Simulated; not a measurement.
`N[SiH2]B(F)F` + CH₃OH → `COB(F)F` + `N[SiH3]` at 600 K and 1 bar (cleavage of the B–Si bond).

Program: an electronic-structure code. Geometries: PBE0-D4/def2-TZVP. ΔE: electronic, gas phase. CCSD(T)/CBS adds triple-zeta CCSD(T) − MP2 to the extrapolated MP2 energy (def2 sets, frozen cores). This one scheme is used for every species. One conformer a species, not always the lowest.

```
       species  CCSD(T)/CBS energy (Eh)  H − E (kJ/mol)  S (J/(mol·K))
`N[SiH2]B(F)F`               -570.70466           198.3          444.5
         CH₃OH               -115.61712           163.6          277.3
     `COB(F)F`               -339.57759           185.5          383.6
     `N[SiH3]`               -346.80422           170.6          320.8
```

H − E and S are ideal-gas, rigid-rotor, harmonic terms from PBE0-D4/def2-TZVP, for one conformer and one mirror image of each species. 1 Eh = 2625.50 kJ/mol, R = 8.31446 J/(mol·K).

**Question.** By hand: ΔE, ΔH, ΔS and ΔG.

**Answer.** ΔE = (-339.57759) + (-346.80422) − (-570.70466) − (-115.61712) = -0.06003 Eh = -157.6 kJ/mol. Δ(H − E) = 185.5 + 170.6 − 198.3 − 163.6 = -5.8, so ΔH = -163.4 kJ/mol. ΔS = 383.6 + 320.8 − 444.5 − 277.3 = -17.4 J/(mol·K). ΔG = -163.4 − 600 × (-17.4)/1000 = -153.0 kJ/mol.

**Question.** By hand: the equilibrium constant, and the temperature at which ΔG would vanish if ΔH and ΔS stayed fixed.

**Answer.** log₁₀ K = −ΔG/(RT ln 10) = 13.3. ΔG = 0 at ΔH/ΔS = 9391 K, far beyond where these terms or the molecules hold.

ΔH outweighs TΔS. A doubt of 5 kJ/mol in ΔE shifts log₁₀ K by 0.4 here. Other conformers and mirror images would add mixing entropy, several J/(mol·K) or more a flexible species. Modes under 60 cm⁻¹, often nearly free rotors, make the harmonic entropy too high. These are equilibria of isolated gas molecules and say nothing of rates. Largest T1 diagnostic: 0.013 (customary marks: 0.02 for closed shells, 0.045 for open ones).

Wall-clock times of runs on species here (6 to 9 atoms): PBE0-D4/def2-TZVP relaxation (4 runs), 4 to 45 s each; PBE0-D4/def2-TZVP vibrational analysis (4 runs), 15 s to 1.9 min each. They ran on 2 to 4 threads of AMD EPYC 9R45 or Arm Neoverse V2 (where recorded). Some hosts were shared, and the program was a development build.
